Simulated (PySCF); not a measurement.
NMR parameters of Mo(PH3)(CO)5

Mo(PH3)(CO)5, C5H3MoO5P, point group C1.

Geometry:
```json
{"atom": "Mo1", "x (Å)": "0.003", "y (Å)": "-0.001", "z (Å)": "-0.460"}
{"atom": "P2", "x (Å)": "-0.011", "y (Å)": "-0.003", "z (Å)": "2.034"}
{"atom": "H3", "x (Å)": "1.147", "y (Å)": "-0.409", "z (Å)": "2.752"}
{"atom": "H4", "x (Å)": "-0.946", "y (Å)": "-0.816", "z (Å)": "2.730"}
{"atom": "H5", "x (Å)": "-0.253", "y (Å)": "1.201", "z (Å)": "2.749"}
{"atom": "C6", "x (Å)": "0.010", "y (Å)": "-0.009", "z (Å)": "-2.464"}
{"atom": "O7", "x (Å)": "0.013", "y (Å)": "-0.015", "z (Å)": "-3.610"}
{"atom": "C8", "x (Å)": "2.047", "y (Å)": "-0.008", "z (Å)": "-0.454"}
{"atom": "O9", "x (Å)": "3.191", "y (Å)": "-0.013", "z (Å)": "-0.455"}
{"atom": "C10", "x (Å)": "-2.040", "y (Å)": "0.001", "z (Å)": "-0.463"}
{"atom": "O11", "x (Å)": "-3.184", "y (Å)": "0.001", "z (Å)": "-0.471"}
{"atom": "C12", "x (Å)": "0.007", "y (Å)": "2.042", "z (Å)": "-0.466"}
{"atom": "O13", "x (Å)": "0.009", "y (Å)": "3.186", "z (Å)": "-0.470"}
{"atom": "C14", "x (Å)": "-0.008", "y (Å)": "-2.045", "z (Å)": "-0.451"}
{"atom": "O15", "x (Å)": "-0.019", "y (Å)": "-3.189", "z (Å)": "-0.457"}
```

GIAO calculations in PySCF 2.14.0 with density-fitted response routines on the PBE0-D3(BJ)/def2-SVP structure: isolated species, scalar relativity only through the core potential, equivalent atoms averaged; basis pcSseg-1 (def2-TZVP on Mo).

Question: Give the isotropic shieldings (ppm) with PBE0, wB97X-D.

Answer: 
```json
{"atoms": "P2", "environment": "phosphorus bonded to Mo, 3 H", "PBE0": "486.5", "wB97X-D": "482.4"}
{"atoms": "O7", "environment": "oxygen bonded to C", "PBE0": "-90.0", "wB97X-D": "-93.1"}
{"atoms": "O9/O11/O13/O15", "environment": "oxygen bonded to C", "PBE0": "-87.7", "wB97X-D": "-90.0"}
{"atoms": "C6", "environment": "carbon bonded to Mo, O", "PBE0": "-36.4", "wB97X-D": "-39.1"}
{"atoms": "C8/C10/C12/C14", "environment": "carbon bonded to Mo, O", "PBE0": "-33.6", "wB97X-D": "-35.9"}
{"atoms": "H3/H4/H5", "environment": "hydrogen on a phosphorus bonded to Mo", "PBE0": "27.58", "wB97X-D": "27.81"}
{"atoms": "HOMO–LUMO gap (eV)", "environment": "–", "PBE0": "5.07", "wB97X-D": "8.28"}
```

Question: And the chemical shifts, against references computed in the same way?

Answer: 
```json
{"atoms": "P2", "nucleus, reference": "31P, H3PO4", "PBE0": "-176.4", "wB97X-D": "-175.2"}
{"atoms": "O7", "nucleus, reference": "17O, H2O", "PBE0": "424.6", "wB97X-D": "426.3"}
{"atoms": "O9/O11/O13/O15", "nucleus, reference": "17O, H2O", "PBE0": "422.2", "wB97X-D": "423.2"}
{"atoms": "C6", "nucleus, reference": "13C, TMS", "PBE0": "220.8", "wB97X-D": "223.6"}
{"atoms": "C8/C10/C12/C14", "nucleus, reference": "13C, TMS", "PBE0": "218.0", "wB97X-D": "220.4"}
{"atoms": "H3/H4/H5", "nucleus, reference": "1H, TMS", "PBE0": "3.68", "wB97X-D": "3.57"}
```

Question: Which part of the shielding of P2 depends on the functional?

Answer: Diamagnetic: PBE0 966, wB97X-D 966 ppm; paramagnetic: PBE0 -480, wB97X-D -484 ppm. The diamagnetic part, set mainly by inner electrons, hardly moves; the paramagnetic part goes with low-lying magnetically allowed excitations and carries the spread.

Mo is described by an effective core potential, so it has no shielding of its own here; spin–orbit effects on the atoms bonded to it, which can be large, are absent, and the values of these neighbours are rough. Unscaled 17O shifts of doubly bonded oxygen tend to come out too high, by tens of ppm or more. Experimental scales use liquid or dissolved standards, which lie at an offset from isolated H2O (liquid H2O: subtract about 36 ppm) and H3PO4.

Wall-clock times with 15 atoms in the input: wB97X-D/pcSseg-1 Mo:def2-TZVP NMR shielding, 3 min; PBE0/pcSseg-1 Mo:def2-TZVP NMR shielding, 3.1 min. They ran on one thread of AMD EPYC. This isn't a like-for-like benchmark. The hosts were shared with other jobs, which can slow a run.
